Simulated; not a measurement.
C2H7BF2, closed shell: at the start structure of a reaction step.

Input (in.yaml):

```yaml
crystal:
  periodic: [false, false, false]
  atoms:
    - {symbol: B, position_ang: [-1.026297, 0.760176, -0.379507]}
    - {symbol: C, position_ang: [0.099145, -0.209749, -0.849442]}
    - {symbol: C, position_ang: [0.354301, -1.413144, 0.048331]}
    - {symbol: F, position_ang: [-1.269663, 1.895238, -1.016019]}
    - {symbol: F, position_ang: [-1.806676, 0.501704, 0.657765]}
    - {symbol: H, position_ang: [1.029279, 2.049294, 1.544922]}
    - {symbol: H, position_ang: [0.513178, 1.745166, 1.990800]}
    - {symbol: H, position_ang: [-0.163082, -0.532604, -1.866089]}
    - {symbol: H, position_ang: [1.012327, 0.381983, -0.986301]}
    - {symbol: H, position_ang: [0.661806, -1.102850, 1.049347]}
    - {symbol: H, position_ang: [1.140770, -2.053367, -0.356020]}
    - {symbol: H, position_ang: [-0.544987, -2.021944, 0.162112]}
basis:
  gaussian: {orbitals: 6-31G}
hamiltonian: {xc: {name: B3LYP}, dispersion: d4}
```

Command:

```bash
dft run in.yaml --threads 8 --pin off --events-out ev --progress --plain --max-ram 19148MiB
```

What the program printed:

```
Functional definition: B3LYP
  name "B3LYP"
  cite "Stephens, Devlin, Chabalowski & Frisch, J. Phys. Chem. 98, 11623 (1994) doi:10.1021/j100096a001"
  cite "Becke, Phys. Rev. A 38, 3098 (1988) doi:10.1103/PhysRevA.38.3098"
  cite "Lee, Yang & Parr, Phys. Rev. B 37, 785 (1988) doi:10.1103/PhysRevB.37.785"
  cite "Vosko, Wilk & Nusair, Can. J. Phys. 58, 1200 (1980) doi:10.1139/p80-159"
  parameter a0 = 0.2
  parameter ax = 0.72
  parameter ac = 0.81
  exchange = (1 - a0 - ax)*slater_x + ax*b88_x + a0*exact_x
  correlation = (1 - ac)*vwn_rpa_c + ac*lyp_c
754 factors; integrals over basis functions are off by at most 1.5e-3 eV
mean field evaluation 1: about -8292.9464 eV, gradient 5.5e1 eV
mean field evaluation 2: about -8290.3473 eV, gradient 6.6e1 eV
mean field evaluation 4: about -8299.1781 eV, gradient 2.2e0 eV
mean field evaluation 8: about -8299.3795 eV, gradient 2.6e-1 eV
mean field evaluation 16: about -8299.3797 eV, gradient 1.6e-5 eV
mean field -8299.37968448 eV, -304.9965778829 hartree, gradient 1.6e-5 eV, S^2 0.000000; 0 other end points of the search recorded, 0 dependent functions left out
reference -8299.37988234 eV, -304.9965851541 hartree; 21, 21 occupied and 38, 38 virtual orbitals, 754 factors
Total energy: -8299.65757836 eV, -305.0067902949 hartree
```

The lines “mean field evaluation” count trial sets of orbitals through the whole run, from several starts and some on an approximate energy, so they need not fall steadily or lie above the final value.

The run took about 0.45 s on 8 CPU threads of an Arm Neoverse V1 (shared host).
